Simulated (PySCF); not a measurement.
A species of formula C5H8FN has this rotational fingerprint, computed with PBE0/def2-SVPD in PySCF (dipole) on a GFN2-xTB geometry, gas phase:

```
Rotational constants : A = 4763, B = 2391, C = 1701 MHz
Dipole components    : |μa| = 1.22 D, |μb| = 2.03 D, |μc| = 0.43 D
Inertial defect      : -20.33 u·Å²
κ                    : -0.55
```

Problem. Which candidate fits, each taken in the one conformer that was computed?
A. `[CH2:1]=[CH:2][C@@H:3]([F:4])/[CH:5]=[N:6]\[CH3:7]` with C1–C2–C3–F4 -14°, C2–C3–C5–N6 78°
B. `[F:1][C@H:2]1[CH2:3][CH2:4][CH:5]=[N:6][CH2:7]1` with F1–C2–C3–C4 180°, C2–C3–C4–C5 -45°, C3–C4–C5–N6 16°, C5–N6–C7–C2 15°
C. `[CH3:1][CH2:2][CH2:3][C@H:4]([F:5])[C:6]#[N:7]` with C1–C2–C3–C4 178°, C2–C3–C4–F5 -174°
D. `[CH2:1]=[N:2][C:3](=[CH2:4])[CH2:5][CH2:6][F:7]` with C1–N2–C3–C4 -51°, N2–C3–C5–C6 63°, C3–C5–C6–F7 -178°
E. `[CH3:1][C:2]([CH3:3])([C:4]#[N:5])[CH2:6][F:7]` with C1–C2–C6–F7 61°
F. `[CH3:1]/[N:2]=[C:3]([CH3:4])/[CH:5]=[CH:6]/[F:7]` with N2–C3–C5–C6 2°

Solution. B. It is F[C@H]1CCC=NC1, an asymmetric top, point group C1. The candidates at the same level (rigid rotor, commonest isotopes):

```
            SMILES  A (MHz)  B (MHz)  C (MHz)  μa (D)  μb (D)  μc (D)  Δ (u·Å²)  point group                        rotor
    F[C@H]1CCC=NC1     4763     2391     1701    1.22    2.03    0.43    -20.33           C1               asymmetric top
      CC(C)(C#N)CF     4007     1854     1762    2.09    1.24    0.00   -111.88           Cs  near-prolate asymmetric top
       C=NC(=C)CCF     5412     1403     1191    2.84    0.41    0.20    -29.25           C1               asymmetric top
C=C[C@@H](F)/C=N\C     4474     1719     1407    0.13    1.72    1.24    -47.76           C1               asymmetric top
    C/N=C(C)/C=C/F     5719     1347     1105    2.02    1.33    0.04     -6.28      near Cs               asymmetric top
    CCC[C@H](F)C#N     4001     1577     1203    3.18    1.71    1.21    -26.45           C1               asymmetric top
```

`C/N=C(C)/C=C/F` has B 44 % too low; `CC(C)(C#N)CF` has B 22 % too low; `C=C[C@@H](F)/C=N\C` has B 28 % too low; `CCC[C@H](F)C#N` has B 34 % too low; `C=NC(=C)CCF` has B 41 % too low. No structure here is proved a minimum.

Cost: 6 timed runs behind this (TDDFT PBE0/def2-SVPD; inputs of 15 atoms) took 22 to 89 s of wall time each (median 35 s), on one thread of various Arm Neoverse processors (where recorded). Some hosts were shared with other jobs.
